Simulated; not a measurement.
All-electron atom: the tungsten ion W4+ in [Xe] 4f14 5d2.

Method: scalar-relativistic Kohn-Sham, XLYP, spin-unpolarised, spherical densities, finite nucleus; Fermi nuclear charge, rms radius 5.3658 fm; computed with a radial shooting solver on a logarithmic mesh with Libxc functionals.

Energy parts (Ry):
total: -32277.3448
kinetic: 35554.3089
electron-nucleus: -79567.7053
Hartree: 12382.5632
exchange-correlation: -646.5116

Orbitals (lengths in bohr, moments of r in powers of bohr; r(max) is where P^2 peaks):
orbital  occ.  eigenvalue (Ry)       <r^4>   r(max)
1s          2        -5110.036   5.818e-07  0.01146
2s          2        -884.7044  0.00008751  0.06568
2p          6        -774.3233  0.00006870  0.05388
3s          2        -206.2008    0.003218   0.1853
3p          6        -173.4997    0.003461   0.1834
3d         10        -135.8310    0.002675   0.1493
4s          2        -45.05763     0.07554   0.4206
4p          6        -34.32782      0.1007   0.4411
4d         10        -20.71474      0.1482   0.4521
4f         14         -5.62702      0.4830   0.4284
5s          2         -8.96588       2.303   0.9600
5p          6         -6.28300       4.275    1.084
5d          2         -3.19759       16.77    1.401
6s          0         -2.83911       64.40    2.289
6p          0         -2.20972       121.7    2.720

The highest occupied level is 5d at -43.505 eV. For comparison, the ionisation energy in NIST's Atomic Spectra Database is 51.6 eV (semi-empirical). In exact Kohn-Sham theory the highest level is minus the ionisation energy, but local and semilocal functionals leave it too shallow, through self-interaction and a potential that decays too fast; potentials with the right tail come closer. Summed over all electrons, <r^2> = 31.33 bohr^2, which gives a Langevin (diamagnetic) susceptibility term of -24.8 x 10^-6 cm^3/mol.

Beside tabulated values, note that spin-unpolarised runs miss the spin-polarisation part of the exchange energy of open shells.

Timing: the calculation behind this took 0.21 s on one thread (processor not recorded).
